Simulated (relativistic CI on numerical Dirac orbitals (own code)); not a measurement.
Electric-dipole lines of Cn LVII

Calculated at this level of theory: Dirac-Coulomb-Breit CI, orbitals from a KLI potential per configuration, model QED (radiative potential, 1s self-energy scaled to tabulated hydrogen-like ionisation energies up to Z = 110 and extrapolated), unscaled Slater integrals (own radial code, finite nucleus).

Configurations in the expansion (outside the closed core [Ar] 3d10): 4s2 4p6 4d10 4f10, 4s2 4p6 4d9 4f11, 4s2 4p6 4d8 4f12, 4s2 4p6 4d10 4f9 5s, 4s2 4p5 4d10 4f11, 4s2 4p6 4d10 4f8 5s2, 4s2 4p6 4d10 4f9 5p, 4s2 4p6 4d10 4f8 5s 5p, 4s2 4p6 4d9 4f10 5s, 4s2 4p4 4d10 4f12, 4s 4p6 4d10 4f11, 4s2 4p5 4d9 4f12, 4p6 4d10 4f12, 4s 4p6 4d9 4f12, 4p6 4d10 4f11 5s, 4p6 4d10 4f11 5p, 4p6 4d10 4f10 5s2. Levels of other configurations are missing.

| λ vac (Å) | Lower | Upper | A (s⁻¹) | log gf | S velocity/length |
| --- | --- | --- | --- | --- | --- |
| 22.985 | 4s2 4p6 4d10 4f10 5I_8 [1] | 4s2 4p6 4d9 4f11 5H°_7 [148] | 8.63e+12 | 1.01 | 0.85 |
| 22.997 | 4s2 4p6 4d10 4f10 5I_7 [9] | 4s2 4p6 4d9 4f11 3H°_6 [285] | 1.07e+12 | 0.04 | 0.88 |
| 23.125 | 4s2 4p6 4d10 4f10 3F_4 [5] | 4s2 4p6 4d9 4f11 3D°_3 [186] | 2.19e+12 | 0.09 | 0.95 |
| 23.149 | 4s2 4p6 4d10 4f10 5I_8 [10] | 4s2 4p6 4d9 4f11 3K°_8 [289] | 1.04e+12 | 0.15 | 1.00 |
| 23.164 | 4s2 4p6 4d10 4f10 3F_4 [6] | 4s2 4p6 4d9 4f11 3D°_3 [186] | 2.31e+12 | 0.11 | 0.93 |
| 23.168 | 4s2 4p6 4d10 4f10 3G_5 [2] | 4s2 4p6 4d9 4f11 3F°_4 [156] | 2.87e+12 | 0.32 | 0.92 |
| 23.174 | 4s2 4p6 4d10 4f10 5I_7 [9] | 4s2 4p6 4d9 4f11 5H°_6 [267] | 3.75e+12 | 0.59 | 0.87 |
| 23.180 | 4s2 4p6 4d10 4f10 3H_6 [4] | 4s2 4p6 4d9 4f11 3G°_5 [174] | 7.21e+12 | 0.81 | 0.89 |
| 23.196 | 4s2 4p6 4d10 4f10 5I_8 [10] | 4s2 4p6 4d9 4f11 3I°_7 [281] | 5.41e+12 | 0.82 | 0.84 |
| 23.231 | 4s2 4p6 4d10 4f10 5G_6 [13] | 4s2 4p6 4d9 4f11 5F°_5 [297] | 6.78e+12 | 0.78 | 0.89 |
| 23.340 | 4s2 4p6 4d10 4f10 5F_5 [11] | 4s2 4p6 4d9 4f11 3G°_4 [284] | 2.80e+12 | 0.31 | 0.89 |
| 23.368 | 4s2 4p6 4d10 4f10 5G_5 [19] | 4s2 4p6 4d9 4f11 5D°_4 [301] | 3.66e+12 | 0.43 | 0.93 |
| 23.372 | 4s2 4p6 4d10 4f10 3D_2 [3] | 4s2 4p6 4d9 4f11 1D°_2 [150] | 1.86e+12 | -0.12 | 1.01 |
| 23.383 | 4s2 4p6 4d10 4f10 3L_9 [14] | 4s2 4p6 4d9 4f11 3K°_8 [289] | 4.78e+12 | 0.82 | 0.82 |
| 23.415 | 4s2 4p6 4d10 4f10 3L_9 [14] | 4s2 4p6 4d9 4f11 3L°_9 [283] | 1.19e+12 | 0.27 | 0.97 |
| 23.423 | 4s2 4p6 4d10 4f10 3F_4 [5] | 4s2 4p6 4d9 4f11 3D°_3 [161] | 3.64e+12 | 0.32 | 0.91 |
| 23.429 | 4s2 4p6 4d10 4f10 3H_6 [27] | 4s2 4p6 4d9 4f11 3H°_5 [316] | 3.43e+12 | 0.49 | 0.87 |
| 23.458 | 4s2 4p6 4d10 4f10 3K_8 [29] | 4s2 4p6 4d9 4f11 3K°_7 [325] | 2.51e+12 | 0.49 | 0.84 |
| 23.463 | 4s2 4p6 4d10 4f10 3F_4 [6] | 4s2 4p6 4d9 4f11 3D°_3 [161] | 2.09e+12 | 0.08 | 0.88 |
| 23.550 | 4s2 4p6 4d10 4f10 3G_5 [2] | 4s2 4p6 4d9 4f11 3F°_4 [144] | 3.87e+12 | 0.46 | 0.88 |
| 23.562 | 4s2 4p6 4d10 4f10 3I_7 [18] | 4s2 4p6 4d9 4f11 3H°_6 [285] | 2.60e+12 | 0.45 | 0.86 |
| 23.567 | 4s2 4p6 4d10 4f10 3F_4 [6] | 4s2 4p6 4d9 4f11 3F°_4 [156] | 2.60e+12 | 0.29 | 1.03 |
| 23.575 | 4s2 4p6 4d10 4f10 3I_7 [30] | 4s2 4p6 4d9 4f11 3H°_6 [326] | 2.79e+12 | 0.48 | 0.85 |
| 23.585 | 4s2 4p6 4d10 4f10 3G_5 [2] | 4s2 4p6 4d9 4f11 3G°_5 [143] | 1.73e+12 | 0.20 | 1.00 |
| 23.600 | 4s2 4p6 4d10 4f10 3M_10 [20] | 4s2 4p6 4d9 4f11 3L°_9 [283] | 3.96e+12 | 0.80 | 0.81 |
| 23.662 | 4s2 4p6 4d10 4f10 3G_5 [2] | 4s2 4p6 4d9 4f11 3G°_5 [141] | 1.91e+12 | 0.25 | 0.98 |
| 23.739 | 4s2 4p6 4d10 4f10 3D_2 [3] | 4s2 4p6 4d9 4f11 3P°_1 [139] | 5.16e+12 | 0.12 | 0.94 |
| 23.792 | 4s2 4p6 4d10 4f10 3I_7 [18] | 4s2 4p6 4d9 4f11 1K°_7 [263] | 1.47e+12 | 0.27 | 0.97 |
| 23.813 | 4s2 4p6 4d10 4f10 3H_6 [4] | 4s2 4p6 4d9 4f11 3H°_6 [145] | 4.37e+12 | 0.68 | 1.00 |
| 23.865 | 4s2 4p6 4d10 4f10 3D_2 [3] | 4s2 4p6 4d9 4f11 3D°_2 [137] | 2.06e+12 | -0.06 | 0.96 |
| 23.957 | 4s2 4p6 4d10 4f10 3F_4 [5] | 4s2 4p6 4d9 4f11 3G°_5 [143] | 1.49e+12 | 0.15 | 1.11 |
| 23.962 | 4s2 4p6 4d10 4f10 3F_4 [6] | 4s2 4p6 4d9 4f11 3F°_4 [144] | 1.69e+12 | 0.12 | 0.99 |
| 23.990 | 4s2 4p6 4d10 4f10 5I_8 [1] | 4s2 4p6 4d9 4f11 5I°_8 [125] | 4.51e+12 | 0.82 | 0.99 |
| 24.053 | 4s2 4p6 4d10 4f10 1D_2 [7] | 4s2 4p6 4d9 4f11 1D°_2 [150] | 3.56e+12 | 0.19 | 1.00 |
| 24.185 | 4s2 4p6 4d10 4f10 1D_2 [7] | 4s2 4p6 4d9 4f11 3D°_3 [147] | 1.56e+12 | -0.02 | 1.04 |
| 24.233 | 4s2 4p6 4d10 4f10 3M_10 [20] | 4s2 4p6 4d9 4f11 3M°_10 [231] | 2.69e+12 | 0.70 | 0.95 |
| 24.239 | 4s2 4p6 4d10 4f10 3F_4 [5] | 4s2 4p6 4d9 4f11 3F°_4 [135] | 1.93e+12 | 0.18 | 0.95 |
| 24.252 | 4s2 4p6 4d10 4f10 3K_8 [29] | 4s2 4p6 4d9 4f11 1L°_8 [254] | 2.72e+12 | 0.61 | 0.96 |
| 24.304 | 4s2 4p6 4d10 4f10 5I_7 [9] | 4s2 4p6 4d9 4f11 3I°_7 [168] | 1.14e+12 | 0.18 | 0.99 |
| 24.330 | 4s2 4p6 4d10 4f10 3D_2 [3] | 4s2 4p6 4d9 4f11 3F°_3 [128] | 2.71e+12 | 0.23 | 1.03 |
| 24.521 | 4s2 4p6 4d10 4f10 5I_8 [10] | 4s2 4p6 4d9 4f11 3K°_8 [166] | 1.31e+12 | 0.30 | 0.98 |
| 24.611 | 4s2 4p6 4d10 4f10 3L_9 [14] | 4s2 4p6 4d9 4f11 3L°_9 [178] | 9.67e+11 | 0.22 | 0.97 |
| 24.875 | 4s2 4p6 4d10 4f10 3G_5 [2] | 4s2 4p6 4d9 4f11 3H°_6 [115] | 1.02e+12 | 0.09 | 1.10 |
| 24.981 | 4s2 4p6 4d10 4f10 5I_8 [1] | 4s2 4p6 4d9 4f11 5K°_9 [109] | 5.30e+11 | -0.03 | 1.18 |
| 25.028 | 4s2 4p6 4d10 4f10 3H_6 [4] | 4s2 4p6 4d9 4f11 3I°_7 [117] | 7.18e+11 | 0.00 | 1.15 |

Terms are leading LS components. Brackets give the number of a level in order of energy, since labels repeat. The list gives strong lines, with weight on those to low levels, among the lowest 400 of 9932 levels, so that lines to higher ones, which can be the strongest, are missing. Levels whose partners in the same complex of configurations lie outside the list can be far off, and so can their lines. Rates are taken at the computed energies, electric ones in the length gauge. A velocity-to-length ratio far from 1 marks an uncertain rate.

At this charge energies of transitions that change n are usually good to better than 1 %, and those within a shell (Δn = 0) to a few per cent.

LS names give the leading component of a level, which can be under half, so a name can repeat, a term be missing and a line seem to break the LS rules.

Run time: the run behind this took 21 s of wall time on one thread (processor not recorded).
